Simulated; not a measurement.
Relaxations of different proposals for one formula. [AlCl4]−. Multiplicity 1 throughout.

The numbers are results of PBE0/def2-TZVPD, restricted, not measurements.

```csv
,start,first stationary point,final structure,point group,ΔE (kcal/mol)
A,tetrahedral,minimum,"same bonds, tetrahedral",Td,0.0
B,seesaw,minimum,"same bonds, tetrahedral",Td,0.0
C,square planar,first-order saddle (D4h; square planar; against the end: Al–Cl 2.21 against 2.16 Å; sorted bond angles differing by up to 71°),"same bonds, tetrahedral",Td,0.0
D,square pyramidal with the centre at the apex,first-order saddle (D4h; square planar; against the end: Al–Cl 2.21 against 2.16 Å; sorted bond angles differing by up to 71°),"same bonds, tetrahedral",Td,0.0
E,trigonal monopyramidal,minimum,"same bonds, tetrahedral",Td,0.0
```

A symmetric start tends to keep its symmetry and may stop on a saddle point; such points were followed down their imaginary modes. ΔE is the electronic energy of the final structure above the lowest one found. Bonds are judged by distance (1.2 times the sum of covalent radii, 1.32 for bridging hydrogen, 1.5 where pieces are held stiffly; atoms across a flat four-ring of two O, N, S or halogen bridges, and doubly bridged s-block atoms, are not joined). A few starts can't show that the lowest structure is among them.
